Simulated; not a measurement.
Relaxed structures of CH6B2O, singlet (PBE0-D4/def2-TZVP; forces vanish, vibrations not checked; lower isomers may exist, and structures with a doubtful reference or unclear bonds are left out; Å). Program: an electronic-structure code. Basis: def2-TZVPP. Cores are frozen in the correlated methods.

Task: Rank them by CCSD(T) energy, lowest first, and give each one's height above the lowest. Links in brackets join atoms within 1.22 times the sum of their covalent radii (1.1 for two metals). (An estimate is asked for; the value comes from the calculation.)
A.
CH₆B₂O ([BH2][BH][O][CH3])
```
10
angstrom
B -1.0823 1.3327 -1.3333
B 0.0094 0.3421 -0.5434
C 0.6578 -1.1089 1.2803
O -0.2722 -0.2736 0.6207
H -1.8262 0.9144 -2.1769
H -1.1099 2.5189 -1.1550
H 0.2260 -2.1063 1.3860
H 1.5954 -1.1733 0.7206
H 0.8535 -0.7051 2.2759
H 1.1067 0.1660 -1.0364
```
B.
CH₆B₂O ([BH2][B]([CH3])[OH])
```
10
angstrom
B -1.3118 0.9316 -0.5797
B 0.1662 0.1567 -0.3562
C 0.4170 -0.7674 0.8989
O 1.1433 0.3575 -1.2872
H -2.2179 0.4169 -1.1749
H -1.5482 2.0092 -0.1072
H -0.3571 -1.5361 0.9916
H 1.3903 -1.2713 0.8834
H 0.3631 -0.1769 1.8204
H 1.9550 -0.1202 -1.0892
```
C.
CH₆B₂O ([BH][B]([CH3])[OH2])
```
10
angstrom
B 1.2180 0.3001 -1.2941
B 0.2417 -0.0034 -0.1567
C 0.1941 -0.8384 1.1666
O -1.2166 0.7774 -0.3659
H -1.5857 0.4846 -1.2074
H -1.0319 1.7219 -0.4300
H -0.5852 -1.6099 1.1578
H 1.1472 -1.3546 1.3127
H 0.0295 -0.2197 2.0570
H 1.9662 0.5410 -2.1779
```

Result: By the calculation: B (0.000 eV), A (0.981 eV), C (3.638 eV). Heights count from the lowest.

No T1 diagnostic of these runs exceeds 0.014. The restricted Hartree–Fock reference is unstable towards an unrestricted one at one or more of these structures.

For scale, one of the runs: CCSD(T)/def2-TZVPP, 208 basis functions, launched by `dft run in.yaml --threads 2 --pin off --events-out ev --progress --plain --max-ram 4352MiB`. Time: 45 s of wall clock on 2 CPU threads of an INTEL XEON PLATINUM 8581C; the host was shared. Peak host memory: 2.9 GiB.

Hardware for the timed run behind this: 2 threads of Intel Xeon Platinum 8581C. The machine was shared with other jobs. The program was a development build.
